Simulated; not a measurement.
Reactions of CH4Br2Si (`C[SiH](Br)Br`).

Computed with an electronic-structure code on PBE0-D4/def2-TZVP structures; ΔE is electronic, products minus reactants. CCSD(T)/CBS is the MP2 limit (def2-TZVPP, def2-QZVPP) plus CCSD(T) − MP2 in def2-TZVPP, frozen cores. This one scheme is used for every species. DFT in def2-TZVPP. For Br, Ga, Mg outer-core shells are correlated without core-valence functions, which leaves a few kJ/mol of doubt a bond. Scalar relativity is left out up to krypton. One conformer a species, not always the lowest.

```tsv
reaction	r2SCAN-D4 (kcal/mol)	CCSD(T)/CBS(def2) (kcal/mol)
`C[SiH](Br)Br` + `O[SiH](Br)O[SiH3]` → `CO[SiH](Br)O[SiH3]` + `Br[SiH2]Br`	26.9	26.9
`C[SiH](Br)Br` + `[OH][GaH][OH]` → `C[SiH2]Br` + `[OH][Ga]([OH])[Br]`	-5.2	-4.8
`C[SiH](Br)Br` + `BO[SiH2]Br` → `BO[SiH](C)Br` + `Br[SiH2]Br`	-0.6	-0.2
`C[SiH](Br)Br` + `COB(N)F` → `C[SiH](N)Br` + `COB(F)Br`	14.9	15.0
`C[SiH](Br)Br` + `[MgH][Cl]` → `C[SiH](Cl)Br` + `[MgH][Br]`	-3.2	-2.5
`C[SiH](Br)Br` + `[NH2][Al]([OH])[F]` → `C[SiH](F)Br` + `[NH2][Al]([OH])[Br]`	-6.4	-5.4
`C[SiH](Br)Br` + `O[SiH](F)O[SiH2]Cl` → `CO[SiH](F)O[SiH2]Cl` + `Br[SiH2]Br`	28.1	28.2
`C[SiH](Br)Br` + `FC[SiH2][SiH3]` → `[SiH3][SiH](Br)Br` + `C[SiH2]CF`	2.2	2.0
`C[SiH](Br)Br` + `CB(Cl)O[SiH3]` → `C[SiH](C)Br` + `[SiH3]OB(Cl)Br`	7.9	7.9
`C[SiH](Br)Br` + `NC[SiH2]O` → `Br[SiH2]Br` + `CO[SiH2]CN`	28.0	28.0
```

Largest T1 diagnostic: 0.015, for `[OH][GaH][OH]`.

Wall-clock times of runs on species here (3 to 14 atoms): PBE0-D4/def2-TZVPP single point (28 runs), 0.4 to 7 s each on 2 to 4 threads, plus one NVIDIA H100 GPU for 2 of the runs; PBE0-D4/def2-TZVP vibrational analysis (22 runs), 3.8 s to 4.1 min each on 2 to 4 threads. They ran on various AMD EPYC, Arm Neoverse and Intel Xeon processors (where recorded). Some hosts and some GPUs were shared with other jobs. The program was a development build.
